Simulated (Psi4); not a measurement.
C2F3N (SMILES N#CC(F)(F)F), singlet, at a GFN2-xTB geometry.

Here is a job for Psi4.
```
memory 2 GB

molecule {
0 1
  C    -0.00032390    0.00326018   -0.30776782
  C     0.00123066   -0.01238705    1.16936308
  F    -0.00806551    1.25382298   -0.77656620
  F     1.08144338   -0.60808570   -0.79743600
  F    -1.07587137   -0.62063930   -0.79529858
  N     0.00242871   -0.02444580    2.30773363
}

set basis def2-svp

energy('pbe')
print_variables()
```

Task: Give the dipole moment at the level PBE/def2-SVP (Psi4 1.11).

Result: 1.20 D

Task: Predict the nuclear repulsion energy from PBE/def2-SVP.

Result: 231.5901 Eh

Task: Predict the number of basis functions from PBE/def2-SVP.

Result: 84

Task: What total energy does PBE/def2-SVP give?

Result: -429.703581 Ha
